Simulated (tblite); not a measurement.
Level: GFN2-xTB in tblite, geometry and Hessian alike; calculated harmonic values, unscaled, isolated species. Errors from tens to a few hundred cm⁻¹ against measured bands are possible. Modes of hydrogen on phosphorus can be 10 to 20 % off. One conformer each. Thermal functions are those of the rigid rotor and harmonic oscillator, without mixing of conformers.

**Question.** Order these by their zero-point energy, highest first (kcal/mol).
A. `C=C[C@@H](F)[C@H]1C[C@@H]1CC=O`
B. `C[C@]1(F)CCC12CC2`
C. `C=C[C@@H]1[C@@H](C(=O)F)C[C@@H]1C`
D. `CP(C)CP(C)C1CC1`
E. `P(CP)(C=C)C(C)(C)C`

**Answer.** D (131.3), E (129.7), C (107.2), A (105.4), B (101.7).

```json
{"SMILES": "CP(C)CP(C)C1CC1", "atoms": "25", "mass (u)": "162.07", "symmetry number": "1", "modes under 300 cm⁻¹": "13", "ZPE (kcal/mol)": "131.3", "S translation (cal/(mol K))": "43.8", "S rotation": "32.1", "S vibration": "72.8", "S": "148.6", "Cp": "74.1"}
{"SMILES": "C=CP(CP)C(C)(C)C", "atoms": "25", "mass (u)": "162.07", "symmetry number": "1", "modes under 300 cm⁻¹": "13", "ZPE (kcal/mol)": "129.7", "S translation (cal/(mol K))": "43.8", "S rotation": "32.0", "S vibration": "72.0", "S": "147.7", "Cp": "74.3"}
{"SMILES": "C=C[C@@H]1[C@@H](C(=O)F)C[C@@H]1C", "atoms": "21", "mass (u)": "142.08", "symmetry number": "1", "modes under 300 cm⁻¹": "8", "ZPE (kcal/mol)": "107.2", "S translation (cal/(mol K))": "43.4", "S rotation": "31.4", "S vibration": "55.1", "S": "129.8", "Cp": "61.5"}
{"SMILES": "C=C[C@@H](F)[C@H]1C[C@@H]1CC=O", "atoms": "21", "mass (u)": "142.08", "symmetry number": "1", "modes under 300 cm⁻¹": "8", "ZPE (kcal/mol)": "105.4", "S translation (cal/(mol K))": "43.4", "S rotation": "31.6", "S vibration": "58.2", "S": "133.2", "Cp": "62.4"}
{"SMILES": "C[C@]1(F)CCC12CC2", "atoms": "19", "mass (u)": "114.08", "symmetry number": "1", "modes under 300 cm⁻¹": "5", "ZPE (kcal/mol)": "101.7", "S translation (cal/(mol K))": "42.7", "S rotation": "29.5", "S vibration": "36.7", "S": "108.9", "Cp": "53.0"}
```

Entropies and Cp are for 500 K and 1 bar.

Run times: 4 of the runs behind this (GFN2-xTB harmonic vibrations; inputs of 21 to 25 atoms) needed 0.67 to 1.5 s of wall time each, on one thread of various AMD EPYC and Arm Neoverse processors. The hosts were shared, so the times are rough.
